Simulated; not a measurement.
Ideal-gas functions of `[NH2][SnH2][OH]` at 600 K and 1 bar, from a frequency run at PBE0-D4/def2-TZVP.

Molar mass 153.76 g/mol, point group C1 (symmetry number 1), electronic degeneracy 1, moments of inertia 46.672, 93.817, 129.122 u Å². Harmonic wavenumbers (cm⁻¹, unscaled): 55, 118, 207, 409, 444, 529, 613, 627, 654, 692, 852, 855, 1567, 1910, 1962, 3565, 3664, 3903.

Use S(trans) = R[1.5 ln M + 2.5 ln T − 1.1517]; rotational temperatures θ = 24.2544 K / I; S(rot) = R[ln(√π/σ · √(T³/θAθBθC)) + 1.5]; for each mode x = 1.438777 ν̃/T, S = R[x/(eˣ − 1) − ln(1 − e⁻ˣ)] and H = RT x/(eˣ − 1); 1 cm⁻¹ = 0.0119627 kJ/mol; R = 8.31446 J/(mol·K).

Problem. By hand: the entropy, in J/(mol·K).

Solution. Translation 186.2. Rotation: θ = 0.5197, 0.2585, 0.1878 K, giving 112.3. Vibration, mode by mode: 25.16, 18.84, 14.22, 8.80, 8.18, 6.87, 5.82, 5.67, 5.38, 5.00, 3.68, 3.66, 0.94, 0.48, 0.43, 0.02, 0.01, 0.01, in all 113.2. Electronic 0.0. Sum 411.7 J/(mol·K).

Problem. By hand: H − E and G − E in kJ/mol, counted from the electronic energy.

Solution. Zero-point energy ½ × 22626 × 0.0119627 = 135.3; thermal vibration 33.3; translation, rotation and pV give 4 RT = 20.0. H − E = 188.6 kJ/mol, and G − E = 188.6 − 600 × 411.7/1000 = -58.4 kJ/mol.

Vibration gives 27 % of the entropy, 44.0 J/(mol·K) of it from the modes under 150 cm⁻¹: soft modes count most, and the harmonic formula is weakest for them. The sum counts one conformer and one mirror image; others add a mixing term.

Wall times of runs on this molecule (8 atoms): PBE0-D4/def2-TZVP relaxation, 40 s; PBE0-D4/def2-TZVP vibrational analysis, 93 s. They ran on 2 threads of Arm Neoverse V1. The hosts were shared, so the times are rough. The program was a development build.
